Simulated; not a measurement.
Reaction (ligand exchange at a B–C bond): `BC#CC` + `[NH2][Al]([F])[SH]` → `B[NH][Al]([F])[SH]` + `C#CC`

Program: an electronic-structure code. Geometries: PBE0-D4/def2-TZVP. ΔE: electronic, gas phase. CCSD(T)/CBS adds triple-zeta CCSD(T) − MP2 to the extrapolated MP2 energy (def2 sets, frozen cores). This one scheme is used for every species. Functionals use def2-TZVPP. B3LYP here is the variant with VWN-RPA as its local correlation; programs differ in this. HSE06 is defined as in plane-wave codes. Each species was taken in one conformer, which may not be the lowest. Close contacts that the SMILES don't draw, and that count in the energies: H···Al 2.02 Å in `B[NH][Al]([F])[SH]`.

`BC#CC`:

```xyz
9

B     1.098    1.431    1.440
C     0.393    0.507    0.502
C    -0.182   -0.244   -0.259
C    -0.873   -1.140   -1.157
H     1.776    0.991    2.320
H     0.985    2.614    1.315
H    -1.782   -1.512   -0.675
H    -0.253   -2.006   -1.402
H    -1.163   -0.640   -2.084
```

`[NH2][Al]([F])[SH]`:

Z-matrix (Å, degrees):
```
N
Al 1 1.752
H 1 1.007 2 124.5
H 1 1.006 2 124.8 3 -180.0
F 2 1.648 1 119.4 3 -0.1
S 2 2.172 1 121.8 3 179.9
H 6 1.345 2 91.8 1 179.9
```

`B[NH][Al]([F])[SH]`:

```xyz
9

B    -1.076   -0.592   -0.679
N    -0.810    0.698   -0.275
Al    0.428    0.153    0.911
F     0.000   -0.176    2.466
S     2.564    0.245    0.528
H    -1.847   -1.015   -1.483
H    -0.360   -1.421   -0.078
H    -1.278    1.512   -0.634
H     2.377    0.596   -0.756
```

`C#CC`:

```xyz
7

C     0.502    1.591   -0.330
C     0.148    0.468   -0.097
C    -0.280   -0.888    0.184
H     0.815    2.586   -0.537
H     0.149   -1.589   -0.535
H     0.034   -1.195    1.185
H    -1.368   -0.972    0.131
```

| level | ΔE (kcal/mol) |
| --- | --- |
| PBE-D4 | -14.1 |
| B3LYP-D4 | -12.6 |
| r2SCAN0-D4 | -14.6 |
| HSE06-D4 | -14.5 |
| BHLYP-D4 | -12.9 |
| PBE-QIDH | -15.2 |
| CCSD/def2-TZVPP | -15.1 |
| HF/def2-QZVPP | -10.4 |

(1) What does CCSD(T)/CBS give? (An estimate is asked.)

Largest T1 diagnostic among the species: 0.013.

Results:

(1) The program gave: -15.6 kcal/mol. The listed levels differ from it by 1.5, 3.0, 1.0, 1.1, 2.7, 0.4, 0.5, 5.2 kcal/mol.

In def2-TZVPP, CCSD(T) changes the Hartree–Fock value by −5.5 kcal/mol (the triples alone add −0.6 kcal/mol) and MP2 changes it by −5.0 kcal/mol. At CCSD(T), def2-SVP lies −4.9 kcal/mol from the extrapolated value and def2-TZVPP −0.1 kcal/mol. From BLYP to BHLYP (50 % exact exchange), in def2-TZVPP and without D4, ΔE moves by −1.5 kcal/mol.

CCSD(T)/CBS has its own doubt, a few kJ/mol and more with outer-core shells, so smaller differences from it don't rank the levels.

Wall-clock times of runs on species here (7 to 9 atoms): CCSD(T)/def2-SVP single point (4 runs), 0.45 to 4.2 s each; PBE0-D4/def2-TZVPP single point (4 runs), 0.75 to 3.9 s each; B3LYP-D4/def2-TZVPP single point (4 runs), 0.95 to 5.5 s each; r2SCAN0-D4/def2-TZVPP single point (4 runs), 1.3 to 5.5 s each; PBE0-D4/def2-TZVP relaxation (4 runs), 4.9 to 37 s each; PBE0-D4/def2-TZVP vibrational analysis (4 runs), 21 s to 2.2 min each. They ran on 2 to 4 threads of various AMD EPYC, Arm Neoverse and Intel Xeon processors (where recorded). Some hosts were shared, so the times are rough. The program was a development build.
